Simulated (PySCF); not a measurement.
Identify the compound

An unknown has the formula C₇H₇NO. Its calculated NMR data are:

¹H NMR (500 MHz, computed): δ 4.88 (br, 1H), 3.14 (d, 3H), 2.20 (s, 3H).

¹³C{¹H} NMR (computed): δ 154.1 (C), 88.5 (C), 78.1 (C), 72.5 (C), 71.5 (C), 25.9 (CH3), 5.6 (CH3).

Computational details: NMR shieldings at PBE0/pcSseg-1/GIAO, geometry: GFN2-xTB, in PySCF 2.14.0 with density-fitted response routines (no solvent model, a single conformation, non-relativistic Hamiltonian, averaged over atoms made equivalent by symmetry, fast rotation or ring inversion).

Referencing at the same level of theory: TMS for ¹H (σ = 31.72 ppm), ¹³C (σ = 186.93 ppm).

**Question.** Which of these isomers gave the spectra?
A. CC#CC#CC(=O)NC
B. C[C@@H]1C=COC(C#N)=C1
C. [H]/N=C\C=C/c1ccco1
D. CC(=O)c1cccnc1
E. C=N/C(C=O)=C/C#CC
F. CC(C)(C#N)c1cc1=O

**Answer.** A. 

1. The formula gives 5 degrees of unsaturation (no ring in the answer).
2. 7 carbon signals for 7 carbons: no two carbons are equivalent.
3. Carbon types of the structure: 5 × C, 2 × CH3, leaving 1 H on heteroatoms.
4. δC 154.1: amide carbonyl carbon; it is a carbonyl in resonance with an O or N lone pair, the region of acids, esters and amides.
5. δC 88.5, 78.1, 72.5, 71.5: alkyne carbon; sp carbons lie upfield of alkene carbons because the cylindrical π system leaves one tensor component strongly shielded.
6. δC 5.6: propargylic methyl carbon; a saturated carbon with 1 carbon neighbour and no heteroatom attached.
7. δH 4.88: hydrogen on an amide-type nitrogen; labile proton, position sensitive to the medium.
8. δH 3.14: hydrogen on a methyl carbon bonded to N; its carbon carries N, hence the downfield position.

The others: CC(C)(C#N)c1cc1=O would give 6 carbon signals, not 7; C=N/C(C=O)=C/C#CC would give 5 signals for carbon-bound and other non-exchanging H, not 2; [H]/N=C\C=C/c1ccco1 would give 6 signals for carbon-bound and other non-exchanging H, not 2; CC(=O)c1cccnc1 would give 5 signals for carbon-bound and other non-exchanging H, not 2; C[C@@H]1C=COC(C#N)=C1 would give 5 signals for carbon-bound and other non-exchanging H, not 2.

The OH or NH signal is concentration- and solvent-dependent in practice; the value given is the gas-phase one. Amide-type NH protons are broadened by 14N but still split neighbouring CH signals. Shifts are as computed. Against solution values, carbons near 30 ppm lie about +3 ppm off and those near 130 ppm about +5 ppm (rms about the fit 2.1 ppm; single classes can miss by 10 ppm). Of 1328 compounds with measured shifts, 309 miss one by over three times the rms of a fit or turn the order of signals round; such compounds aren't used in these exercises. Signals without a measured value on file couldn't be tested in this way; 1H shifts scatter by 0.2 ppm about their fit, and single ones miss by 0.5 ppm. The C=O carbon of an acid or of an amide with N–H lies up to 10 ppm further downfield in solution, through hydrogen bonding that the calculation lacks. No couplings were computed; multiplicities are counted from neighbouring protons, with m where these are inequivalent, close in shift, in a saturated or five-membered ring or joined by F or P, and br s for small geminal =CH2 splittings.

Timing: 6 timed runs behind this (PBE0/pcSseg-1 NMR shielding; inputs of 16 atoms) took 25 s to 2.1 min of wall time each (median 35 s), on one thread of Arm Neoverse V2 or Intel Xeon at 2.5 GHz (where recorded). Some hosts were shared with other jobs.
